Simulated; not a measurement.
Program: an electronic-structure code.

The input (input.yaml):

```yaml
crystal:
  periodic: [false, false, false]
  atoms:
    - { symbol: C, position_ang: [-1.946832, -0.897402, -0.450677] }
    - { symbol: C, position_ang: [-0.740365, -0.326966, -0.280895] }
    - { symbol: Al, position_ang: [-0.203874, 1.523264, -0.862348] }
    - { symbol: Si, position_ang: [0.652838, -1.125023, 0.635681] }
    - { symbol: C, position_ang: [1.749703, 0.45573, 0.903139] }
    - { symbol: O, position_ang: [1.4178, 1.491271, 0.326441] }
    - { symbol: H, position_ang: [-2.214125, -1.898858, -0.082391] }
    - { symbol: H, position_ang: [-2.763717, -0.383916, -0.977746] }
    - { symbol: H, position_ang: [-1.064673, 2.735274, -0.280585] }
    - { symbol: H, position_ang: [0.494656, 1.647167, -2.29463] }
    - { symbol: H, position_ang: [0.418251, -1.724362, 1.987574] }
    - { symbol: H, position_ang: [1.549525, -2.04671, -0.134118] }
    - { symbol: H, position_ang: [2.671114, 0.51553, 1.525356] }
basis:
  gaussian: { orbitals: def2-SVP }
hamiltonian:
  xc: pbe0
neb:
  order_check: false
  images: 7
  f_tol: 0.05
  max_iterations: 8
  spring: { min: 2.0, max: 10.0 }
  final_atoms:
    - { symbol: C, position_ang: [-1.25540323, 0.0164149, -0.65126676] }
    - { symbol: C, position_ang: [0.12027983, -0.66950932, -0.54816003] }
    - { symbol: Al, position_ang: [-0.76571634, 1.8617092, -0.15876108] }
    - { symbol: Si, position_ang: [0.77920971, -1.28558608, 1.10535053] }
    - { symbol: C, position_ang: [1.23065657, 0.23115402, 0.08927085] }
    - { symbol: O, position_ang: [0.83854872, 1.53258268, 0.39588678] }
    - { symbol: H, position_ang: [-2.0093415, -0.40372508, 0.04273525] }
    - { symbol: H, position_ang: [-1.68769417, -0.09805182, -1.65758249] }
    - { symbol: H, position_ang: [0.42807797, -1.17982294, -1.46517427] }
    - { symbol: H, position_ang: [-1.39850618, 3.32311457, -0.12987514] }
    - { symbol: H, position_ang: [-0.18159115, -1.09471909, 2.23851317] }
    - { symbol: H, position_ang: [1.72074413, -2.44537461, 1.18953742] }
  initial_path: idpp
```

Command:

```bash
$ dft run input.yaml --threads 2 --pin off --max-ram 3072MiB --backend cpu --events-out ev --progress --plain --runs-dir out
```

What happens when this is run?

The program refused the input.

```
Error: invalid value for `neb.final_atoms`: lists 12 atoms but crystal.atoms has 13 — the final endpoint must contain the same atoms in the same order
```

The PBE0/def2-SVP path search behind this (13 atoms in its input) lasted 0.03 s of wall time on 2 threads of Intel Xeon Platinum 8488C (Sapphire Rapids). The host was shared with other jobs. The program was a development build.
